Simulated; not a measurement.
A set of 12 reactions (redistribution), with CCSD(T)/CBS values in kJ/mol:

```
                                                                                             reaction      ΔE
                                                `BO[SiH2][SiH2]O` + `BCB` → `BC[SiH2]O` + `BO[SiH2]B`     9.7
                            `[SiH3]P[NH][GaH2]` + `CB[SiH](O)S` → `O[SiH](S)P[SiH3]` + `CB[NH][GaH2]`  -220.6
                                          `CC(C)O[Si]Cl` + `[F][GaH2]` → `F[Si]Cl` + `CC(C)[O][GaH2]`    12.4
                          `[SiH3]P[NH][GaH2]` + `CC[NH][SbH2]` → `[SiH3]P[NH][SbH2]` + `CC[NH][GaH2]`     0.5
                `CO[SiH2]CCl` + `[AlH2][CH2][AlH][GeH3]` → `[AlH2][CH2][SiH2]CCl` + `C[O][AlH][GeH3]`   -32.2
              `[CH3][Ga]([CH3])[SiH3]` + `CB(C)O[SiH3]` → `[CH3][Ga]([CH3])[O][SiH3]` + `CB(C)[SiH3]`    78.1
                                      `CO[SiH2]CCl` + `[Cl][Sn][Br]` → `ClC[SiH2]Cl` + `C[O][Sn][Br]`    48.6
                          `C=[C](O)[GaH][CH3]` + `C[NH][GaH2]` → `C[NH][GaH][CH3]` + `C=[C](O)[GaH2]`     5.4
`[OH][Ge][N]([SiH3])[SiH3]` + `[CH3][GeH2][SeH]` → `[SiH3][N]([SiH3])[GeH]` + `[CH3][GeH]([OH])[SeH]`    51.9
                          `[AsH2]C[TeH]` + `C=C[SiH2][GeH3]` → `C=C[SiH2][AsH2]` + `[GeH3][CH2][TeH]`   -36.8
        `[CH3][Ga]([CH3])[SiH3]` + `[F][SnH2][CH2]Cl` → `[CH3][Ga]([F])[SiH3]` + `[CH3][SnH2][CH2]Cl`   -44.5
              `[SiH3]P[NH][GaH2]` + `[AlH2][SiH2][SiH3]` → `[SiH3][SiH2][GaH2]` + `[AlH2][NH]P[SiH3]`   -53.5
```

Program: an electronic-structure code. Geometries: PBE0-D4/def2-TZVP. ΔE: electronic, gas phase. CCSD(T)/CBS is the MP2 limit (def2-TZVPP, def2-QZVPP) plus CCSD(T) − MP2 in def2-TZVPP, frozen cores. This one scheme is used for every species. DFT in def2-TZVPP. B3LYP here is the variant with VWN-RPA as its local correlation; programs differ in this. Elements past krypton have def2 core potentials. For As, Br, Ga, Ge, Sb, Se, Sn, Te outer-core shells are correlated without core-valence functions, which leaves a few kJ/mol of doubt a bond. Scalar relativity is left out up to krypton. Each species was taken in one conformer, which may not be the lowest. Close contacts that the SMILES don't draw, and that count in the energies: S···B 2.13 Å in `CB[SiH](O)S`.

(1) Give the mean, mean absolute and largest difference (level minus CCSD(T)/CBS, kJ/mol) for: PBE-D4, r2SCAN-D4, B3LYP-D4, ωB97M-V, PBE, B3LYP, HF/def2-TZVPP, MP2/def2-TZVPP, SCS-MP2/def2-TZVPP, CCSD/def2-TZVPP, CCSD(T)/def2-TZVPP, MP2/def2-QZVPP, HF/CBS(def2), CCSD/CBS(def2). (Estimate.)

The largest T1 diagnostic in the set is 0.015, for `C[O][Sn][Br]` (customary mark 0.02).

CCSD(T)/CBS is a level of theory with its own doubt, and the functionals carry their triple-zeta basis error, so these figures describe this set and don't rank the functionals.

Results:

(1) The program gave:
```
             level  mean  mean absolute  largest
            PBE-D4   4.1            5.8     24.4
         r2SCAN-D4   2.0            2.9      8.7
          B3LYP-D4   2.2            3.7      7.3
           ωB97M-V   0.9            2.7     -8.6
               PBE   3.9            5.7     24.2
             B3LYP   1.9            3.9     -7.7
     HF/def2-TZVPP  -1.4            8.8    -35.1
    MP2/def2-TZVPP  -1.0            2.4     -7.8
SCS-MP2/def2-TZVPP  -1.0            2.5     -5.9
   CCSD/def2-TZVPP  -0.5            2.6     -5.1
CCSD(T)/def2-TZVPP  -0.1            1.6     -5.4
    MP2/def2-QZVPP  -0.9            2.1     -4.3
      HF/CBS(def2)  -1.3            8.5    -34.5
    CCSD/CBS(def2)  -0.4            1.4     -5.6
```

Wall-clock times of runs on species here (3 to 14 atoms): PBE-D4/def2-TZVPP single point (44 runs), 0.9 to 10 s each on 2 to 4 threads, plus one NVIDIA H100 GPU for one of the runs; CCSD(T)/def2-QZVPP single point (2 runs), 2.8 to 7 s each on one NVIDIA H100 GPU, with 2 threads; r2SCAN-D4/def2-TZVPP single point (44 runs), 1.5 to 16 s each on 2 to 4 threads, plus one NVIDIA H100 GPU for one of the runs; wB97M-V/def2-TZVPP single point (44 runs), 3.5 to 37 s each on 2 to 4 threads, plus one NVIDIA H100 GPU for one of the runs; PBE0-D4/def2-TZVP relaxation (44 runs), 6 s to 6.4 min each on 2 to 4 threads, plus one NVIDIA H100 GPU for one of the runs; CCSD(T)/def2-TZVPP single point (44 runs), 2.9 s to 17 min each on 2 to 4 threads, plus one NVIDIA H100 GPU for one of the runs. They ran on various AMD EPYC, Arm Neoverse and Intel Xeon processors (where recorded). Some hosts and some GPUs were shared with other jobs. The program was a development build.
